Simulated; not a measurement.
Reactions of C2H7BFNO, SMILES `CNBOCF`.

Isolated molecules relaxed with PBE0-D4/def2-TZVP; ΔE leaves out vibrations. CCSD(T)/CBS adds triple-zeta CCSD(T) − MP2 to the extrapolated MP2 energy (def2 sets, frozen cores). This one scheme is used for every species. DFT in def2-TZVPP. For Ge outer-core shells are correlated without core-valence functions, which leaves a few kJ/mol of doubt a bond. Scalar relativity is left out up to krypton. Each species was taken in one conformer, which may not be the lowest.

| reaction | ωB97X-V (kJ/mol) | CCSD(T)/CBS(def2) (kJ/mol) |
| --- | --- | --- |
| `CNBOCF` + `CC(C)F` → `FBOCF` + `CNC(C)C` | -24 | -30 |
| `CNBOCF` + acetaldehyde → `BNC` + `O=CCOCF` | 185 | 190 |
| `CNBOCF` + disilane → `BOCF` + `CN[SiH2][SiH3]` | 90 | 88 |
| `CNBOCF` + GeH₄ → `CN[BH][GeH3]` + `OCF` | 114 | 107 |
| `CNBOCF` + `[SiH3]OBS` → `CNBS` + `FCOBO[SiH3]` | -20 | -19 |
| `CNBOCF` + `[NH2][AlH2]` → `FC[NH][AlH2]` + `CNBO` | -14 | -15 |
| `CNBOCF` + `CCB(O)S` → `CNBB(O)S` + `CCOCF` | 186 | 190 |
| `CNBOCF` + `OB([SiH3])Cl` → `CNBCl` + `OB([SiH3])OCF` | -6 | -6 |
| `CNBOCF` + `CCBO` → `OBOCF` + `CCBNC` | -23 | -25 |
| `CNBOCF` + `C#CCO` → `CNBO` + `C#CCOCF` | -18 | -18 |

Largest T1 diagnostic: 0.014, for `CNBB(O)S`.

Wall times of runs on species here (5 to 16 atoms): PBE0-D4/def2-TZVPP single point (30 runs), 0.7 to 5.5 s each; PBE0-D4/def2-TZVP vibrational analysis (24 runs), 17 s to 4.1 min each. They ran on 2 to 4 threads of various AMD EPYC, Arm Neoverse and Intel Xeon processors (where recorded). Some hosts were shared, and the program was a development build.
